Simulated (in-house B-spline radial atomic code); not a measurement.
Solving the quasi-particle equation for 7p up of Ts III (Ts2+)

Configuration [Rn] 5f14 6d10 7s2 7p3, highest spin, start r2SCAN; correlation leaves out the 16 deepest shells. Computed with an all-electron radial atomic-structure program (B-spline basis): all electrons, scalar-relativistic (spin-free one-electron X2C), finite nucleus, each spin shell either full or empty, empty states to l = 9 with an (l + 1/2)⁻⁴ tail; G0W0 by contour deformation at full frequency.

The configuration is carried over from the isoelectronic series.

Spin-orbit coupling, left out, splits p levels strongly here.

Spin-orbit coupling splits this shell strongly; the level is its average.

At the mean-field level ε = -22.947 eV the matrix elements are Σx = -18.993 eV, v_xc = -15.279 eV and Σc(ε) = -0.723 eV, and the slope of the correlation self-energy is dΣc/dω = -0.0530. The quasi-particle energy solves E = ε + Σx − v_xc + Σc(E).

(1) What does the linearised equation give?

(2) How does that compare with the full solution and with static screening?

Results:

(1) Z = 1/(1 − dΣc/dω) = 1/1.0530 = 0.9497. The first-order shift is Σx − v_xc + Σc(ε) = -18.993 − (-15.279) + (-0.723) = -4.437 eV, so E ≈ ε + Z × shift = -22.947 + 0.9497 × (-4.437) = -27.161 eV.

(2) Solving the equation at full frequency dependence gives E = -27.145 eV, where Σc = -0.485 eV and the weight is 0.941; the linearised value is off by 16 meV. Leaving Z out would give -27.384 eV. Static COHSEX puts -2.071 eV in place of Σc and gives -28.732 eV, 1.59 eV deeper.

The calculation behind this took 3.8 s (wall time) on one thread of Arm Neoverse N1. The host was shared with other jobs, which can slow a run.
